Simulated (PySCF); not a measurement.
C₅H₆O₂, SMILES O1[C@H](O[C@H]1C#C)C. Atoms are numbered in the order given.

```xyz
13

C     -0.7596    -2.7089     0.0000
C     -0.0676    -1.7190     0.0000
C      0.8078    -0.5314     0.0000
O      0.5248     0.4029     1.0282
C      0.2618     1.3564     0.0000
C     -1.1459     1.8926     0.0000
O      0.5248     0.4029    -1.0282
H     -1.3829    -3.5868     0.0000
H      1.8687    -0.8505     0.0000
H      1.0149     2.1695     0.0000
H     -1.3080     2.5130    -0.8947
H     -1.3080     2.5130     0.8947
H     -1.8610     1.0575     0.0000
```

Geometry optimised at ωB97X-D3(BJ)/def2-SVP. The structure was generated by enumeration; whether it is a known compound was not checked.

Computed with ωB97X-D3(BJ)/def2-SVP in PySCF 2.14.0.

Harmonic, unscaled wavenumbers; measured fundamentals usually lie a few per cent lower.

```
mode  ν (cm⁻¹)  IR (km/mol)  moving atoms (share of kinetic energy)
----  --------  -----------  --------------------------------------
1           62          1.9                  C 62 %, H 21 %, O 17 %
2          180          3.2                  C 39 %, H 31 %, O 30 %
3          229          0.0                   H 80 %, C 11 %, O 8 %
4          247          2.6                  C 69 %, H 17 %, O 14 %
5          354          2.3                  O 45 %, H 32 %, C 23 %
6          493          6.8                  C 46 %, H 29 %, O 24 %
7          528          2.5                  C 63 %, O 27 %, H 10 %
8          548          6.3                          C 74 %, O 18 %
9          741         35.2                          H 76 %, C 24 %
10         772         28.4                          H 74 %, C 26 %
11         842         10.0                  C 43 %, H 40 %, O 17 %
12         927         25.5                  H 47 %, O 29 %, C 24 %
13         941         27.8                  C 57 %, O 32 %, H 11 %
14         991         14.5                  O 55 %, C 33 %, H 12 %
15        1046         35.3                  C 45 %, O 39 %, H 16 %
16        1086         25.8                  H 49 %, C 35 %, O 16 %
17        1152        205.5                  C 52 %, H 31 %, O 17 %
18        1163        218.9                  C 57 %, H 24 %, O 19 %
19        1204         15.3                  C 49 %, H 36 %, O 14 %
20        1265          0.6                          H 85 %, C 11 %
21        1355         46.2                          H 56 %, C 38 %
22        1380         43.8                          H 82 %, C 18 %
23        1405         89.7                          H 71 %, C 28 %
24        1447          9.0                          H 85 %, C 15 %
25        1466          1.3                                  H 94 %
26        1485         38.2                          H 64 %, C 36 %
27        2274         24.1                          C 90 %, H 10 %
28        3050         69.9                                  H 92 %
29        3059         69.1                           H 92 %, C 8 %
30        3077          4.2                                  H 97 %
31        3180          6.7                          H 90 %, C 10 %
32        3193          9.7                          H 90 %, C 10 %
33        3482         57.0                          H 85 %, C 15 %
```
